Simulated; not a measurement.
```yaml
crystal:
  periodic: [false, false, false]
  atoms:
    - {symbol: Hg, position_ang: [-4.190356, -1.431413, -0.017171]}
    - {symbol: Hg, position_ang: [1.035319, 1.048401, 1.511878]}
    - {symbol: Hg, position_ang: [-0.842779, 0.582822, -2.545089]}
    - {symbol: Hg, position_ang: [-1.658021, 0.101329, 0.456302]}
    - {symbol: O, position_ang: [0.433653, -1.245780, -0.001466]}
    - {symbol: O, position_ang: [-0.873111, 1.410590, 2.005595]}
    - {symbol: O, position_ang: [2.676834, 0.302939, 0.456065]}
    - {symbol: O, position_ang: [1.105708, -1.056356, -1.060269]}
    - {symbol: O, position_ang: [2.312754, 0.287468, -0.805844]}
basis:
  gaussian: {orbitals: def2-TZVP, initial_orbitals: start.molden}
total_charge: 1
magnetization: {spin_polarized: true, initial_magnetization: 1}
hamiltonian: {xc: {name: wB97X-V}}
scf: {omitted_lower_state_checks: [starts]}
output: {orbitals: {seedname: orbitals}}
```

The file start.molden holds the orbitals of an earlier run on this structure, at another level or in another basis.

```sh
$ dft run in.yaml --threads 4 --pin off --events-out ev --progress --plain --max-ram 4787MiB
```

Problem. Does this run fit into the memory that it is given?

Solution. No. It has 327 basis functions, and the program plans for 7 GiB where 5 GiB are given.

Time and hardware: the wB97X-V/def2-TZVP single point behind this (9 atoms in its input) lasted 5.5 s of wall time on 4 threads of Arm Neoverse V1. The host was shared, and the program was a development build.
